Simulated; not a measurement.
Consider the redistribution: `C#C[SiH](O)F` + `C[O][In]([CH3])[NH2]` → `C#C[SiH](F)OC` + `[CH3][In]([NH2])[OH]`.

Program: an electronic-structure code. Geometries: PBE0-D4/def2-TZVP. ΔE: electronic, gas phase. CCSD(T)/CBS is the MP2 limit (def2-TZVPP, def2-QZVPP) plus CCSD(T) − MP2 in def2-TZVPP, frozen cores. def2 core potentials past Kr. For In outer-core shells are correlated without core-valence functions, which leaves a few kJ/mol of doubt a bond. One conformer a species, not always the lowest.

```tsv
species	CCSD(T)/CBS(def2) energy (Eh)
`C#C[SiH](O)F`	-542.02392
`C[O][In]([CH3])[NH2]`	-400.62362
`C#C[SiH](F)OC`	-581.26380
`[CH3][In]([NH2])[OH]`	-361.38627
```

Work out ΔE.

ΔE = (-581.26380) + (-361.38627) − (-542.02392) − (-400.62362) = -0.00253 Eh = -0.07 eV.

Largest T1 diagnostic among the species: 0.015.

At CCSD(T), def2-SVP lies +0.04 eV from the extrapolated value and def2-TZVPP +0.01 eV. Leaving LDA and LC-ωPBE aside and taking each functional with its dispersion term where it has one, the values, not all of them listed here, spread over 0.03 eV, from CAM-B3LYP-D4 to B97M-V.

Wall times of runs on species here: PBE0-D4/def2-TZVP vibrational analysis (4 runs), 89 s to 3.2 min each. They ran on 2 to 4 threads of various AMD EPYC and Arm Neoverse processors, plus one NVIDIA H100 GPU for one of the runs. Shared hosts and GPUs; development build.
